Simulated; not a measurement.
Several starts with the same atoms were relaxed. Mo(O)2(OH). Multiplicity 2 throughout.

Start A:

```xyz
5

Mo    -0.3276    -0.0037    -0.5555
O      1.3093    -0.0037    -0.5555
O     -0.3276    -0.0037    -2.1926
O     -0.3276    -0.0037     1.1692
H     -0.3266     0.0149     2.1344
```
Charge 0, spin multiplicity 2.

Calculation: PBE0/def2-TZVP with def2 ECPs, unrestricted as run.

|  | start | first stationary point | final structure | point group | ΔE (kcal/mol) |
|---|---|---|---|---|---|
| A | T-shaped | first-order saddle (Cs; pyramidal, angles summing to 346°; against the end: sorted bond angles differing by up to 13°; H–O–Mo–O torsions 67/69° against 3/137°) | same bonds, pyramidal, angles summing to 348° | C1 | 0.0 |
| B | ligands placed rigidly round Mo1: trigonal pyramidal | minimum | same bonds, pyramidal, angles summing to 348° | C1 | 0.0 |
| C | trigonal planar | minimum | same bonds, pyramidal, angles summing to 348° | C1 | 0.0 |
| D | reference geometry (rough xTB geometry) | minimum | same bonds, pyramidal, angles summing to 348° | C1 | 0.0 |
| E | ligands placed rigidly round Mo1: T-shaped | minimum | same bonds, pyramidal, angles summing to 348° | C1 | 0.0 |
| F | ligands placed rigidly round Mo1: trigonal planar | first-order saddle (Cs; pyramidal, angles summing to 346°; against the end: sorted bond angles differing by up to 13°; H–O–Mo–O torsions 68° against 3/137°) | same bonds, pyramidal, angles summing to 348° | C1 | 0.0 |
| G | pyramidal, angles summing to 284° | minimum | same bonds, pyramidal, angles summing to 348° | C1 | 0.0 |

A symmetric start tends to keep its symmetry and may stop on a saddle point; such points were followed down their imaginary modes. ΔE is the electronic energy of the final structure above the lowest one found. Bonds are judged by distance (1.2 times the sum of covalent radii, 1.32 for bridging hydrogen, 1.5 where pieces are held stiffly; atoms across a flat four-ring of two O, N, S or halogen bridges, and doubly bridged s-block atoms, are not joined). These are local relaxations, not a global search.
Spin–orbit coupling is left out, which matters for heavy atoms. The multiplicity was held at 2; other spin states were not compared, and one may lie lower.
